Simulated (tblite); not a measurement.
Compound: C2H7NSSi2.
Bonds: C1–C2 (triple), C2–Si3, Si3–S4, S4–Si5, Si5–N6. Hydrogens: H7 on C1; H8, H9 on Si3; H10, H11 on Si5; H12, H13 on N6.

Computed geometry: GFN2-xTB, gas phase.

(1) List the bond lengths, angles and torsions at this level.

## Answers

(1) 
| bond | length (Å) | order |
| --- | --- | --- |
| C1≡C2 | 1.203 | triple |
| C2–Si3 | 1.848 | single |
| Si3–S4 | 2.147 | single |
| S4–Si5 | 2.150 | single |
| Si5–N6 | 1.710 | single |
| C1–H7 | 1.052 | single |
| Si3–H8, Si3–H9 | 1.457 | single |
| Si5–H10, Si5–H11 | 1.460 | single |
| N6–H12, N6–H13 | 1.006 | single |

Bonds in one row agree within 0.01 Å and their mean is given. Orders are formal, as drawn. A selection of angles:
| angle | degrees |
| --- | --- |
| C2–C1–H7 | 179.0 |
| C1–C2–Si3 | 176.6 |
| C2–Si3–S4 | 109.1 |
| C2–Si3–H8 | 109.0 |
| C2–Si3–H9 | 110.7 |
| S4–Si3–H8 | 109.4 |
| S4–Si3–H9 | 103.6 |
| H8–Si3–H9 | 114.8 |
| Si3–S4–Si5 | 103.4 |
| S4–Si5–N6 | 102.0 |
| S4–Si5–H10 | 107.3 |
| S4–Si5–H11 | 109.7 |
| N6–Si5–H10 | 117.4 |
| N6–Si5–H11 | 108.6 |
| H10–Si5–H11 | 111.2 |
| Si5–N6–H12 | 120.4 |
| H12–N6–H13 | 111.2 |

Torsions: C2–Si3–S4–Si5 -60° (synclinal); Si3–S4–Si5–N6 -176° (antiperiplanar). The mirror-image conformer, all signs reversed, is as good.

Si3 (SiH2 silicon) is distorted tetrahedral (angles from 103.6° to 114.8°). S4 (sulfur bonded to 2 Si) is bent (angle 103.4°). Si5 (SiH2 silicon) is distorted tetrahedral (angles from 102.0° to 117.4°). N6 (silicon-bound nitrogen) has angles 120.4°, 119.4° and 111.2°, sum 351.0°, 0.20 Å off the plane of its three neighbours.

Point group: C1 (no symmetry element, even within 0.4 Å). Its GFN2-xTB frequencies are all real (lowest 31 cm⁻¹). The numbers are those of one conformer (C2–Si3–S4–Si5 -60°, Si3–S4–Si5–N6 -176°, S4–Si5–N6–H -172° and -28°). 3 starts were optimised and ended at 0.00, 0.99 and 1.47 kcal/mol (GFN2-xTB); the lowest of these is shown.

Wall time of the runs with 13 atoms in the input: GFN2-xTB harmonic vibrations run, 0.47 s; GFN2-xTB geometry optimisation, 0.87 s. They ran on one thread of Arm Neoverse V1. Each time covers all that its run computed. The hosts were shared with other jobs, which can slow a run.
